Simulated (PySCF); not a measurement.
A species of formula C6H16P2 has this rotational fingerprint, computed with PBE0/pcSseg-1 in PySCF (dipole) on a GFN2-xTB geometry, gas phase:

| Property | Result |
| --- | --- |
| Rotational constants | A = 2986, B = 507.1, C = 502.0 MHz |
| Dipole components | \|μa\| = 1.38 D, \|μb\| = 0.09 D, \|μc\| = 0.04 D |
| Inertial defect | -159.16 u·Å² |
| κ | -1.00 |

Question: Which candidate fits, each taken in the one conformer that was computed?
A. `[CH2:1]=[P@:2]([CH3:3])([PH2:4])[C:5]([CH3:6])([CH3:7])[CH3:8]` with C1–P2–P4–H -38° and 54°
B. `[CH3:1][CH:2]([CH3:3])[CH2:4][PH:5][P:6]([CH3:7])[CH3:8]` with C1–C2–C4–P5 -63°, C2–C4–P5–P6 -151°, C4–P5–P6–C7 175°
C. `[CH3:1][PH:2][CH2:3][CH2:4][CH2:5][P:6]([CH3:7])[CH3:8]` with C1–P2–C3–C4 -170°, P2–C3–C4–C5 180°, C3–C4–C5–P6 -61°, C4–C5–P6–C7 -177°

Answer: C. It is CPCCCP(C)C, a near-prolate asymmetric top, point group C1. The candidates at the same level (rigid rotor, commonest isotopes):

```tsv
SMILES	A (MHz)	B (MHz)	C (MHz)	μa (D)	μb (D)	μc (D)	Δ (u·Å²)	point group	rotor
C=[P@](C)(P)C(C)(C)C	1653	1188	1035	2.01	0.94	1.32	-243.07	C1	asymmetric top
CPCCCP(C)C	2986	507.1	502.0	1.38	0.09	0.04	-159.16	C1	near-prolate asymmetric top
CC(C)CPP(C)C	2985	604.8	571.8	0.09	0.24	0.21	-121.11	C1	near-prolate asymmetric top
```

`CC(C)CPP(C)C` has B 19 % too high; `C=[P@](C)(P)C(C)(C)C` has B 134 % too high. No structure here is proved a minimum.

Run times: 3 timed runs behind this (PBE0/pcSseg-1 NMR shielding; inputs of 24 atoms) took 51 s to 2.1 min of wall time each, on one thread (processor not recorded).
